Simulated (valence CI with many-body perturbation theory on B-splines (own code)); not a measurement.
# Rn LV: calculated level list

Computed by valence CI with perturbative core correlation (CI+MBPT): four valence electrons over a frozen Dirac-Fock core [Ar] 3d10, radial functions for each j: 11 s, 11 p, 10 d, 8 f, 5 g, 2 h, with the one-electron correlation potential Σ1, the two-electron term Σ2, the three-electron term Σ3, Breit, model QED; selected CI, second order for the rest, scaled by the run's own slope (own B-spline code, finite nucleus).

The last digits are not significant, and no measured levels were compared; by estimate large intervals hold to a few tenths of a per cent, small ones and those within an open d or f shell to about a per cent. Among the levels kept, up to 430 cm⁻¹ of a level comes from second order outside the variational space, and about a tenth of that is noise between levels of different J, which matters for small intervals.

Levels 91 to 135 of 182, with energies above the lowest level, (4s^2 4p1/2^2) J=0. "Leading %" is the weight of the configuration and term that name the level; weights of strongly mixed levels are sums over their largest components and can fall short. In the jj column 3d3/2^4 stands for four electrons in 3d with j = 3/2. Lifetimes count E1, E2, E3, M1 and M2 decay at the calculated energies, and are blank where another channel may lead or the interval is too uncertain; long ones can be off by a factor of two.

| No. | Configuration | Term | J | E (eV) | Leading % | Lifetime | Second component | Leading jj |
| --- | --- | --- | --- | --- | --- | --- | --- | --- |
| 91 | 4p4 | 1D | 2 | 923.9 | 60 | 280 fs | 27 % 4p4 3P | 4p1/2 4p3/2^3 (87 %) |
| 92 | 4s 4p 4d2 | 5G° | 2 | 937.3 | 58 | 830 fs | 31 % 4s 4p 4d2 3F° | 4s 4p1/2 4d3/2^2 (95 %) |
| 93 | 4s2 4d2 | 1D | 2 | 937.7 | 42 | 775 fs | 32 % 4s2 4d2 3P | 4s^2 4d5/2^2 (80 %) |
| 94 | 4s2 4d2 | 3F | 4 | 937.7 | 38 | 643 fs | 30 % 4s2 4d2 1G | 4s^2 4d5/2^2 (64 %) |
| 95 | 4p3 4d | 3F° | 4 | 938.8 | 47 | 936 fs | 23 % 4p3 4d 5D° | 4p1/2^2 4p3/2 4d5/2 (93 %) |
| 96 | 4p3 4d | 3D° | 2 | 944.4 | 33 | 727 fs | 21 % 4p3 4d 3P° | 4p1/2^2 4p3/2 4d5/2 (91 %) |
| 97 | 4s2 4d2 | 1S | 0 | 945.5 | 64 | 817 fs | 28 % 4s2 4d2 3P | 4s^2 4d5/2^2 (92 %) |
| 98 | 4s 4p 4d2 | 5G° | 3 | 948.3 | 30 | 832 fs | 20 % 4s 4p 4d2 3F° | 4s 4p1/2 4d3/2^2 (93 %) |
| 99 | 4p3 4d | 3D° | 3 | 956.1 | 37 | 547 fs | 17 % 4p3 4d 1F° | 4p1/2^2 4p3/2 4d5/2 (86 %) |
| 100 | 4s 4p 4d2 | 5D° | 0 | 959.6 | 51 | 309 fs | 41 % 4s 4p 4d2 3P° | 4s 4p1/2 4d3/2^2 (91 %) |
| 101 | 4p3 4d | 3D° | 1 | 960.7 | 32 | 661 fs | 26 % 4p3 4d 3P° | 4p1/2^2 4p3/2 4d5/2 (89 %) |
| 102 | 4s 4p 4d2 | 3D° | 1 | 966.7 | 24 | 259 fs | 17 % 4s 4p 4d2 5D° | 4s 4p1/2 4d3/2^2 (95 %) |
| 103 | 4s 4p 4d2 | 3D° | 1 | 967.2 | 28 | 224 fs | 25 % 4s 4p 4d2 5F° | 4s 4p1/2 4d3/2^2 (91 %) |
| 104 | 4s 4p2 4d | 3D | 2 | 969.6 | 26 | 269 fs | 24 % 4s 4p2 4d 5P | 4s 4p3/2^2 4d3/2 (93 %) |
| 105 | 4s 4p2 4d | 5P | 1 | 970.7 | 38 | 280 fs | 21 % 4s 4p2 4d 3P | 4s 4p3/2^2 4d3/2 (96 %) |
| 106 | 4s 4p 4d2 | 3D° | 2 | 970.7 | 28 | 175 fs | 23 % 4s 4p 4d2 5F° | 4s 4p1/2 4d3/2^2 (90 %) |
| 107 | 4s 4p2 4d | 5D | 3 | 972.9 | 24 | 299 fs | 24 % 4s 4p2 4d 3F | 4s 4p3/2^2 4d3/2 (90 %) |
| 108 | 4s 4p2 4d | 3F | 4 | 979.5 | 45 | 273 fs | 20 % 4s 4p2 4d 5F | 4s 4p3/2^2 4d3/2 (91 %) |
| 109 | 4s 4p 4d2 | 5G° | 3 | 985.9 | 27 | 1.63 ps | 16 % 4s 4p 4d2 5F° | 4s 4p1/2 4d3/2 4d5/2 (84 %) |
| 110 | 4s 4p 4d2 | 5G° | 4 | 987.6 | 30 | 3.02 ps | 14 % 4s 4p 4d2 3H° | 4s 4p1/2 4d3/2 4d5/2 (82 %) |
| 111 | 4s 4p 4d2 | 5D° | 2 | 988.6 | 26 | 1.24 ps | 11 % 4s 4p 4d2 5P° | 4s 4p1/2 4d3/2 4d5/2 (88 %) |
| 112 | 4s 4p2 4d | 3D | 1 | 990.0 | 51 | 204 fs | 14 % 4s 4p2 4d 3P | 4s 4p3/2^2 4d3/2 (94 %) |
| 113 | 4s 4p 4d2 | 5P° | 1 | 990.9 | 38 | 1.26 ps | 33 % 4s 4p 4d2 5D° | 4s 4p1/2 4d3/2 4d5/2 (96 %) |
| 114 | 4s 4p2 4d | 3P | 0 | 994.5 | 85 | 189 fs | 11 % 4s 4p2 4d 5D | 4s 4p3/2^2 4d3/2 (80 %) |
| 115 | 4s 4p 4d2 | 3H° | 5 | 996.1 | 25 | 4.94 ps | 18 % 4s 4p 4d2 3G° | 4s 4p1/2 4d3/2 4d5/2 (77 %) |
| 116 | 4s 4p2 4d | 3D | 2 | 997.6 | 49 | 223 fs | 16 % 4s 4p2 4d 1D | 4s 4p3/2^2 4d3/2 (92 %) |
| 117 | 4s 4p 4d2 | 3H° | 4 | 999.4 | 35 | 1.87 ps | 10 % 4s 4p 4d2 3G° | 4s 4p1/2 4d3/2 4d5/2 (83 %) |
| 118 | 4s 4p2 4d | 3F | 3 | 1001.1 | 34 | 158 fs | 27 % 4s 4p2 4d 1F | 4s 4p3/2^2 4d3/2 (93 %) |
| 119 | 4s 4p2 4d | 3D | 1 | 1002.1 | 63 | 162 fs | 15 % 4s 4p2 4d 3P | 4s 4p3/2^2 4d3/2 (94 %) |
| 120 | 4s 4p 4d2 | 3G° | 3 | 1002.3 | 40 | 1.33 ps | 11 % 4s 4p 4d2 3F° | 4s 4p1/2 4d3/2 4d5/2 (86 %) |
| 121 | 4s 4p2 4d | 5F | 5 | 1002.8 | 59 | 1.57 ps | 40 % 4s 4p2 4d 3G | 4s 4p3/2^2 4d5/2 (98 %) |
| 122 | 4s 4p2 4f | 5G° | 2 | 1003.7 | 12 | 1.50 ps | 11 % 4s 4p 4d2 5D° | 4s 4p1/2 4d3/2 4d5/2 (64 %) |
| 123 | 4s 4p2 4d | 3F | 2 | 1004.1 | 30 | 135 fs | 25 % 4s 4p2 4d 3D | 4s 4p3/2^2 4d3/2 (92 %) |
| 124 | 4s 4p2 4d | 3F | 4 | 1005.8 | 54 | 959 fs | 31 % 4s 4p2 4d 5D | 4s 4p3/2^2 4d5/2 (94 %) |
| 125 | 4s 4p2 4f | 5G° | 3 | 1006.4 | 33 | 995 fs | 16 % 4s 4p2 4f 3D° | 4s 4p1/2 4p3/2 4f5/2 (77 %) |
| 126 | 4s 4p2 4f | 5F° | 1 | 1006.7 | 27 | 1.31 ps | 23 % 4s 4p 4d2 3D° | 4s 4p1/2 4d3/2 4d5/2 (50 %) |
| 127 | 4s 4p2 4f | 5G° | 4 | 1008.8 | 19 | 522 fs | 13 % 4s 4p2 4f 3F° | 4s 4p1/2 4p3/2 4f5/2 (47 %) |
| 128 | 4s 4p2 4f | 5F° | 2 | 1009.4 | 24 | 1.14 ps | 13 % 4s 4p2 4f 5G° | 4s 4p1/2 4p3/2 4f5/2 (64 %) |
| 129 | 4s 4p2 4f | 5F° | 1 | 1010.7 | 48 | 1.15 ps | 17 % 4s 4p 4d2 3D° | 4s 4p1/2 4p3/2 4f5/2 (60 %) |
| 130 | 4s 4p 4d2 | 3P° | 0 | 1010.9 | 46 | 1.10 ps | 26 % 4s 4p 4d2 1S° | 4s 4p1/2 4d3/2 4d5/2 (90 %) |
| 131 | 4s 4p 4d2 | 5D° | 3 | 1011.2 | 11 | 353 fs | 9 % 4s 4p 4d2 5F° | 4s 4p1/2 4d3/2 4d5/2 (65 %) |
| 132 | 4s 4p2 4f | 3G° | 4 | 1012.9 | 30 | 812 fs | 29 % 4s 4p2 4f 5G° | 4s 4p1/2 4p3/2 4f5/2 (71 %) |
| 133 | 4s 4p 4d2 | 5D° | 2 | 1014.8 | 16 | 306 fs | 9 % 4s 4p2 4f 3F° | 4s 4p1/2 4d3/2 4d5/2 (76 %) |
| 134 | 4s 4p 4d2 | 3G° | 3 | 1017.9 | 17 | 382 fs | 10 % 4s 4p2 4f 5F° | 4s 4p1/2 4d3/2 4d5/2 (53 %) |
| 135 | 4s 4p2 4f | 5D° | 4 | 1018.2 | 34 | 1.46 ps | 24 % 4s 4p2 4f 3G° | 4s 4p1/2 4p3/2 4f7/2 (67 %) |

Where two levels of one J and parity lie close, their mixing, g and order are uncertain.

A run of the calculation behind this needed 2.9 min of wall time on one thread of Arm Neoverse V1. The host was shared with other jobs, which can slow a run.
